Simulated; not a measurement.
Problem. The mean radii <r> (bohr) of the occupied orbitals of an atom or ion are listed with their occupations. Method: non-relativistic Kohn-Sham, PBEsol, spin-unpolarised, spherical densities, point nucleus; computed with a radial shooting solver on a logarithmic mesh with Libxc functionals.

| orbital | occ. | <r> |
|---|---|---|
| 1s | 2 | 0.01412 |
| 2s | 2 | 0.05876 |
| 2p | 6 | 0.04946 |
| 3s | 2 | 0.1446 |
| 3p | 6 | 0.1366 |
| 3d | 10 | 0.1177 |
| 4s | 2 | 0.3006 |
| 4p | 6 | 0.2979 |
| 4d | 10 | 0.2895 |
| 4f | 14 | 0.2686 |
| 5s | 2 | 0.5955 |
| 5p | 6 | 0.6122 |
| 5d | 10 | 0.6540 |
| 6s | 2 | 1.295 |
| 5f | 14 | 0.7872 |
| 6p | 6 | 1.422 |
| 6d | 4 | 1.892 |
| 7s | 1 | 3.124 |

Name the element and its charge.

Solution. Z = 107, bohrium, charge +2: Bh2+ in [Rn] 5f14 6d4 7s1. The 1s radius gives Z: for a bare nucleus <r> = 1.5/Z, 0.01402 bohr for Z = 107, and screening makes it slightly larger (0.01412 here). The occupations add up to 105, and the charge is Z minus that.

Time and hardware: the calculation behind this took 0.14 s of wall time on one thread (processor not recorded).
